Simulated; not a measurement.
The numbers below are computed, except where a source is named.
All-electron atom: the actinium ion Ac2+ in [Rn] 7p1 (not the ground configuration). Code: a radial shooting solver on a logarithmic mesh with Libxc functionals. Model: scalar-relativistic Kohn-Sham, RPBE, spin-polarised, spherical densities, point nucleus; open shells are filled with parallel spins first (spin-orbit coupling, left out, can overturn this in heavy ions).

Normalised radial functions P(r) = r R(r), r in bohr:

r	5d up	6d up
0.00205	0.0001	0.0000
0.002406	0.0002	0.0001
0.002823	0.0003	0.0001
0.003313	0.0005	0.0002
0.003888	0.0008	0.0002
0.004563	0.0012	0.0004
0.005398	0.0018	0.0006
0.006334	0.0027	0.0009
0.007433	0.0041	0.0013
0.008723	0.0063	0.0020
0.01024	0.0094	0.0029
0.01201	0.0141	0.0044
0.0141	0.0208	0.0065
0.01654	0.0306	0.0096
0.01941	0.0446	0.0139
0.02297	0.0651	0.0203
0.02695	0.0919	0.0287
0.03163	0.1272	0.0397
0.03711	0.1722	0.0537
0.04355	0.2267	0.0707
0.05111	0.2886	0.0900
0.05998	0.3527	0.1099
0.07038	0.4096	0.1275
0.0826	0.4454	0.1384
0.09771	0.4411	0.1366
0.1147	0.3785	0.1164
0.1346	0.2470	0.0747
0.1579	0.0488	0.0123
0.1853	-0.1925	-0.0631
0.2175	-0.4302	-0.1363
0.2552	-0.6011	-0.1870
0.2995	-0.6422	-0.1949
0.3514	-0.5144	-0.1480
0.4157	-0.2034	-0.0431
0.4878	0.2047	0.0884
0.5725	0.6303	0.2161
0.6718	0.9748	0.3012
0.7884	1.1625	0.3122
0.9252	1.1671	0.2362
1.086	1.0180	0.0833
1.274	0.7817	-0.1175
1.495	0.5308	-0.3275
1.769	0.3082	-0.5154
2.076	0.1591	-0.6299
2.436	0.0702	-0.6650
2.858	0.0259	-0.6257
3.354	0.0078	-0.5326
3.936	0.0019	-0.4181
4.619	0.0004	-0.2978
5.421	0.0000	-0.1814
6.361	0.0000	-0.0937
7.525	0.0000	-0.0395
8.831	0.0000	-0.0139
10.36	0.0000	-0.0038
12.16	0.0000	-0.0008
14.27	0.0000	-0.0001

5d up: eigenvalue -95.521 eV, 2 radial nodes at r = 0.163, 0.452 bohr, <r> = 0.960 bohr, 90 % of the charge inside 1.40 bohr. 6d up (empty): eigenvalue -15.166 eV, 3 radial nodes at r = 0.162, 0.439, 1.16 bohr, <r> = 2.89 bohr, 90 % of the charge inside 4.32 bohr.

The run behind this needed 0.42 s of wall time on one thread (processor not recorded).
